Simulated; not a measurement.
Reactions of C2H9BOSi (`BC(O)[SiH2]C`).

Computed with an electronic-structure code on PBE0-D4/def2-TZVP structures; ΔE is electronic, products minus reactants. CCSD(T)/CBS adds triple-zeta CCSD(T) − MP2 to the extrapolated MP2 energy (def2 sets, frozen cores). This one scheme is used for every species. DFT in def2-TZVPP. B3LYP here is the variant with VWN-RPA as its local correlation; programs differ in this. Triplets are unrestricted, without spin–orbit coupling. One conformer a species, not always the lowest. Close contacts that the SMILES don't draw, and that count in the energies: O···B 1.68 Å in `BCO`.

```
                                                 reaction  CCSD(T)/CBS(def2) (eV)
                `BC(O)[SiH2]C` + H₂ → `BC(O)[SiH3]` + CH₄                   -0.23
              `BC(O)[SiH2]C` + H–F → `C[SiH2]C(O)F` + BH₃                    0.85
              `BC(O)[SiH2]C` + `BS` → `BS[SiH2]C` + `BCO`                       ?
`BC(O)[SiH2]C` + `S[SiH2]Cl` → `C[SiH2]S[SiH2]Cl` + `BCO`                   -0.66
       `BC(O)[SiH2]C` → `[CH2]` (triplet) + `BC(O)[SiH3]`                       ?
                            `BC(O)[SiH2]C` → `B[SiH2]COC`                    1.31
        `BC(O)[SiH2]C` + `N=CO` → `COC=N` + `BC(O)[SiH3]`                    0.92
                  `BC(O)[SiH2]C` + H₂ → `BCO` + `C[SiH3]`                   -0.17
    `BC(O)[SiH2]C` + `O[SiH3]` → `C[SiH2]O[SiH3]` + `BCO`                       ?
`BC(O)[SiH2]C` + `C=C(C)F` → `C/C=C(/C)F` + `BC(O)[SiH3]`                    0.39
```

(1) Fill in the missing values. (Best estimate.)

Largest T1 diagnostic: 0.015, for `BS`.

Answers

(1) The program gave: `BC(O)[SiH2]C` + `BS` → `BS[SiH2]C` + `BCO`: -0.54 eV; `BC(O)[SiH2]C` → `[CH2]` (triplet) + `BC(O)[SiH3]`: +4.99 eV; `BC(O)[SiH2]C` + `O[SiH3]` → `C[SiH2]O[SiH3]` + `BCO`: -1.14 eV.

Wall times of runs on species here (2 to 14 atoms): PBE0-D4/def2-TZVPP single point (21 runs), 0.05 to 6.5 s each; PBE0-D4/def2-TZVP vibrational analysis (17 runs), 0.15 s to 6.1 min each. They ran on 2 to 4 threads of various AMD EPYC, Arm Neoverse and Intel Xeon processors (where recorded). Some hosts were shared with other jobs. The program was a development build.
